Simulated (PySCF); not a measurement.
HO₄Re, charge +1, doublet, geometry from GFN2-xTB of the parent state (such geometries of metal compounds can be far from the true shape) (the multiplicity is a formal guess) (core potentials on Re).

Input for PySCF:
```python
from pyscf import gto, scf, dft

mol = gto.Mole()
mol.atom = '''
    Re    0.03578640   -0.02883254   -0.10313258
    O     1.12264555    0.96699777   -0.91313413
    O     0.63725458   -0.43904940    1.52962609
    O    -0.61885758   -1.38001878   -0.86127528
    O    -1.33372315    1.01112209    0.97258712
    H    -1.14253492    0.89002731    1.91251316
'''
mol.basis = 'def2-svp'
mol.ecp = {'Re': 'def2-svp'}
mol.charge = 1
mol.spin = 1
mol.verbose = 5
mol.build()

mf = dft.UKS(mol)
mf.xc = 'camb3lyp'
mf = mf.density_fit(auxbasis='def2-universal-jkfit')
mf.kernel()
```

### Question
What does this run give for the <S^2>, HOMO energy, total energy, number of basis functions, Mulliken (on the basis functions themselves) charges in atom order?

### Answer

```yaml
"<S^2>": 0.838
HOMO energy: -18.07 eV
total_energy: -379.0092 Eh
number_of_basis_functions: 93
Mulliken (on the basis functions themselves) charges in atom order: Re1 1.43, O2 -0.14, O3 -0.15, O4 -0.14, O5 -0.29, H6 0.30
```

These values belong to the state on which the SCF converged, which isn't shown to be the lowest.

### Question
Roughly what does it cost on one core?

### Answer
around 26 core-seconds (rough).
